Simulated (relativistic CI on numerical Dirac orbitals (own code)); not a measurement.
**Line list: Electric-dipole lines, Mt²⁴⁺**

Computed by Dirac-Coulomb-Breit CI, separate exchange-only KLI orbitals for each configuration, QED by a radiative potential, unscaled Slater integrals (own radial code, finite nucleus).

Configuration list (outside the closed core [Xe] 4f14 5d10): 5f5.6s2, 5f7, 5f6.6s, 5f5.6s.6p, 5f4.6s2.6p, 5f4.6s2.5g, 5f4.6s2.7s, 5f4.6s2.8s. Double excitations out of closed p, d and f shells are left out; levels of such configurations are missing from the list, as are those of other unlisted configurations, and high levels can miss mixing partners.

```
λ vac (nm)                  Lower                 Upper   A (s⁻¹)        gf  Branching (%)
    37.460    5f5.6s2 4G°_5/2 [1]   5f6.6s 2F_5/2 [350]  2.72e+06  3.43e-04           58.5
    37.551    5f5.6s2 4G°_5/2 [1]   5f6.6s 4H_7/2 [348]  1.32e+06  2.24e-04           25.6
    37.901    5f5.6s2 4G°_5/2 [1]   5f6.6s 4F_3/2 [341]  4.88e+06  4.20e-04           55.8
    38.706    5f5.6s2 4G°_5/2 [1]   5f6.6s 2D_3/2 [321]  2.82e+06  2.53e-04           54.5
    38.771    5f5.6s2 4G°_5/2 [1]   5f6.6s 4G_7/2 [319]  1.31e+06  2.37e-04           57.4
    38.891    5f5.6s2 4G°_5/2 [1]   5f6.6s 4G_5/2 [315]  2.09e+06  2.85e-04           55.4
    39.420    5f5.6s2 4G°_5/2 [1]   5f6.6s 4H_7/2 [304]  2.20e+06  4.11e-04           54.1
    40.328    5f5.6s2 4G°_5/2 [1]   5f6.6s 2D_3/2 [287]  4.85e+06  4.73e-04           67.1
    41.180    5f5.6s2 4G°_5/2 [1]   5f6.6s 4F_5/2 [268]  3.57e+06  5.45e-04           73.8
    43.132    5f5.6s2 6H°_7/2 [2]   5f6.6s 4H_7/2 [348]  9.44e+05  2.11e-04           18.3
    43.276    5f5.6s2 6H°_5/2 [3]   5f6.6s 4G_5/2 [368]  3.55e+06  5.98e-04           50.4
    43.412    5f5.6s2 4G°_5/2 [1]   5f6.6s 4F_5/2 [235]  1.42e+06  2.40e-04           58.8
    43.442    5f5.6s2 6H°_5/2 [3]   5f6.6s 4H_7/2 [364]  1.54e+06  3.48e-04           36.4
    43.755    5f5.6s2 4G°_5/2 [1]   5f6.6s 6G_5/2 [229]  2.97e+06  5.12e-04           70.0
    44.152    5f5.6s2 6H°_7/2 [2]   5f6.6s 4H_9/2 [330]  9.10e+05  2.66e-04           30.7
    44.177    5f5.6s2 6H°_7/2 [2]   5f6.6s 4I_9/2 [329]  8.16e+05  2.39e-04           40.2
    44.665    5f5.6s2 4G°_5/2 [1]   5f6.6s 4H_7/2 [216]  3.86e+06  9.23e-04           79.5
    45.515    5f5.6s2 6H°_7/2 [2]   5f6.6s 4H_9/2 [305]  8.72e+05  2.71e-04           29.7
    47.321    5f5.6s2 6H°_5/2 [3]   5f6.6s 4G_5/2 [298]  1.73e+06  3.48e-04           44.7
    47.747    5f5.6s2 4G°_5/2 [1]   5f6.6s 4H_7/2 [183]  6.04e+05  1.65e-04           38.1
    48.622   5f5.6s2 2L°_15/2 [7]  5f6.6s 4H_13/2 [336]  6.49e+05  3.22e-04           42.0
    48.726   5f5.6s2 2L°_15/2 [7]  5f6.6s 4K_17/2 [334]  7.47e+05  4.78e-04           42.6
    48.764    5f5.6s2 6H°_7/2 [2]   5f6.6s 2G_9/2 [259]  7.05e+05  2.51e-04           29.0
    49.049    5f5.6s2 6H°_7/2 [2]   5f6.6s 4H_7/2 [254]  8.03e+05  2.32e-04           30.0
    49.906  5f5.6s2 4I°_13/2 [10]  5f6.6s 4I_13/2 [342]  1.49e+06  7.77e-04           72.3
    50.227  5f5.6s2 4I°_13/2 [10]  5f6.6s 4I_11/2 [337]  1.03e+06  4.68e-04           55.8
    50.847    5f5.6s2 6H°_7/2 [2]   5f6.6s 4H_9/2 [238]  5.04e+05  1.95e-04           21.3
    51.797    5f5.6s2 6F°_7/2 [9]   5f6.6s 4G_9/2 [309]  1.41e+06  5.67e-04           63.3
    52.233  5f5.6s2 4G°_11/2 [14]  5f6.6s 4H_13/2 [377]  8.63e+05  4.94e-04           43.7
    54.999  5f5.6s2 4G°_11/2 [14]  5f6.6s 4H_13/2 [344]  1.25e+06  7.93e-04           31.6
```

Terms are leading LS components. Brackets give the number of a level in order of energy, since labels repeat. The list gives strong lines, with weight on those to low levels, without lines whose two gauges differ by over a factor of 2.5, among the lowest 400 of 5972 levels, so that lines to higher ones, which can be the strongest, are missing. Levels whose partners in the same complex of configurations lie outside the list can be far off, and so can their lines. Rates are taken at the computed energies, electric ones in the length gauge.

At this charge transitions that keep the count of f electrons are usually good to a few per cent. Terms inside the open d or f shell come out 10 to 20 % too wide with unscaled integrals. Levels that differ in their count of f electrons can be misplaced by several ten thousand cm⁻¹, since the correlation energy of f electrons is missing or only estimated; rates across such gaps can be off by orders of magnitude.

LS names give the leading component of a level, which can be under half, so a name can repeat, a term be missing and a line seem to break the LS rules.

Timing: the run behind this needed 12 s of wall time on one thread of Arm Neoverse N1. The host was shared, so the time is rough.
